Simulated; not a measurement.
Species: C3H7N, SMILES `C/C=N\C` (charge 0, multiplicity 1).

Question: Give a relaxed geometry from PBE0-D3(BJ)/def2-TZVP run with an electronic-structure code.

Answer: This is not unique; one that fits is the end point of this relaxation (other conformers can exist; outside a Z-matrix the atoms follow the SMILES, hydrogens last).
Bond lengths (Å): C1–C2 1.498, C1–H5 1.094, C1–H6 1.094, C1–H7 1.088, C2–N3 1.262, C2–H8 1.095, N3–C4 1.438, C4–H9 1.096, C4–H10 1.094, C4–H11 1.094. Angles (°): C2–C1–H5 109.4, C2–C1–H6 109.4, C2–C1–H7 114.2, H5–C1–H6 106.5, H5–C1–H7 108.5, H6–C1–H7 108.5, C1–C2–N3 130.6, C1–C2–H8 114.1, N3–C2–H8 115.3, C2–N3–C4 122.0, N3–C4–H9 116.4, N3–C4–H10 108.4, N3–C4–H11 108.5, H9–C4–H10 108.4, H9–C4–H11 108.4, H10–C4–H11 106.4.
